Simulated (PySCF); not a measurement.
# Polarisability as a sum over states

Compound: AlH2(OEt), C2H7AlO.
Cartesian coordinates in Å at the PBE0-D3(BJ)/def2-SVP level; atoms count from 1:
```xyz
11
C2H7AlO angstrom
Al     0.9304    1.7093   -1.1200
H      2.2524    1.8691   -1.9700
H     -0.3023    2.7109   -1.1604
O      0.8683    0.3591   -0.0876
C     -0.0317   -0.1861    0.8292
C     -0.7057   -1.4244    0.2742
H      0.5194   -0.4496    1.7508
H     -0.8019    0.5544    1.1257
H     -1.3582   -1.8890    1.0296
H     -1.3214   -1.1762   -0.6049
H      0.0489   -2.1630   -0.0357
```

The calculation used TDDFT CAM-B3LYP/def2-SVPD, vertical, gas phase, core orbitals frozen in the response (PySCF).

Excitation energies and transition dipoles (atomic units, axes of the coordinates) of those of the lowest 15 singlets that add 0.02 au or more to the mean polarisability:

```tsv
state	ΔE (hartree)	μx	μy	μz
S1	0.2099	-0.006	-0.080	-0.027
S2	0.2412	0.038	0.126	0.067
S3	0.2435	-0.218	-0.504	0.454
S4	0.2664	0.023	0.251	-0.249
S5	0.2753	-0.160	-0.246	-0.088
S6	0.2913	-0.328	0.136	0.045
S7	0.2991	0.727	-0.442	-0.100
S9	0.3065	0.478	0.091	-0.054
S10	0.3164	0.473	-0.172	-0.536
S11	0.3180	0.446	0.297	0.528
S12	0.3215	0.013	0.197	0.193
S13	0.3288	0.065	-0.191	-0.253
S14	0.3310	-0.072	-0.355	0.209
S15	0.3325	-0.368	-0.308	0.142
```

Q: What does each state add to αxx, αyy and αzz, and how do the sums compare with the full static tensor?

A: Each state adds 2 μα² / ΔE.

```
        state  αxx (au)  αyy (au)  αzz (au)
           S1      0.00      0.06      0.01
           S2      0.01      0.13      0.04
           S3      0.39      2.08      1.69
           S4      0.00      0.47      0.47
           S5      0.19      0.44      0.06
           S6      0.74      0.13      0.01
           S7      3.54      1.31      0.07
           S9      1.49      0.05      0.02
          S10      1.41      0.19      1.82
          S11      1.25      0.55      1.75
          S12      0.00      0.24      0.23
          S13      0.03      0.22      0.39
          S14      0.03      0.76      0.26
          S15      0.81      0.57      0.12
all 15 states       9.9       7.2       6.9
full response      56.6      60.4      56.3
    share (%)        18        12        12
```

The rest comes from the higher roots of the same response equations.

Q: Give the full tensor and its principal values.

A: In au, rows and columns x, y, z:
```
x   56.6  3.2 -4.4
y    3.2 60.4 -5.5
z   -4.4 -5.5 56.3
```
Principal values 51.5, 55.0 and 66.9 au; mean 57.8 au (8.56 Å³).

Q: By how much does the contribution of these states grow at 1064 nm?

A: With ω = 0.0428 hartree each state's term in the mean polarisability goes from f / ΔE² to f / (ΔE² − ω²), f = (2/3) ΔE |μ|²; the sum over all 15 states goes from 8.04 to 8.21 au, a rise of 0.18 au.

Time: 14 s (with the writing of density and orbital grids); peak memory 0.65 GiB. Hardware: one thread of an Arm Neoverse V2, shared host with 96 logical CPUs at a one-minute load of 39.

One conformer stands for the species.
